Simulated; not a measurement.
The numbers below are computed, except where a source is named.
Q: The table gives one normalised radial function P(r) = r R(r) of Cf+ in [Rn] 5f10 7s1 (r in bohr). Level of theory: scalar-relativistic Kohn-Sham, r2SCAN, spin-polarised, spherical densities, finite nucleus; open shells are filled with parallel spins first (spin-orbit coupling, left out, can overturn this in heavy ions); meta-GGA in the generalised Kohn-Sham scheme; Fermi nuclear charge, rms radius 5.84 fm (estimated from 0.836 A^(1/3) + 0.57 fm); hard spherical wall at 5 bohr (a radial shooting solver on a logarithmic mesh with Libxc functionals).

r,P
0.0005929,0.0252
0.0007971,0.0303
0.001063,0.0359
0.001429,0.0421
0.001906,0.0483
0.002543,0.0541
0.003418,0.0586
0.004559,0.0600
0.00613,0.0561
0.008176,0.0448
0.01099,0.0229
0.01466,-0.0086
0.01971,-0.0472
0.02629,-0.0793
0.03506,-0.0870
0.04714,-0.0496
0.06288,0.0302
0.08454,0.1107
0.1128,0.1076
0.1516,-0.0179
0.2022,-0.1559
0.2718,-0.1176
0.3626,0.1085
0.4836,0.2421
0.6501,0.0394
0.8671,-0.2926
1.166,-0.3417
1.555,0.0056
2.091,0.4883
2.788,0.7361
3.749,0.5524
5,0.0000

Which n and l does it have? It may be an empty orbital.

A: n = 7, l = 0: the number of nodes gives n - l - 1 = 6, the rise at small r (about r^(l+1), flatter next to the nucleus through relativity) gives l, and the extent must fit the shell. The curve is that of 7s up; the table hardly tells the two spins apart. 7s up: eigenvalue -6.678 eV, 6 radial nodes at r = 0.0137, 0.0570, 0.147, 0.320, 0.672, 1.55 bohr, <r> = 2.88 bohr, 90 % of the charge inside 3.87 bohr.

The run behind this needed 0.38 s of wall time on one thread (processor not recorded).
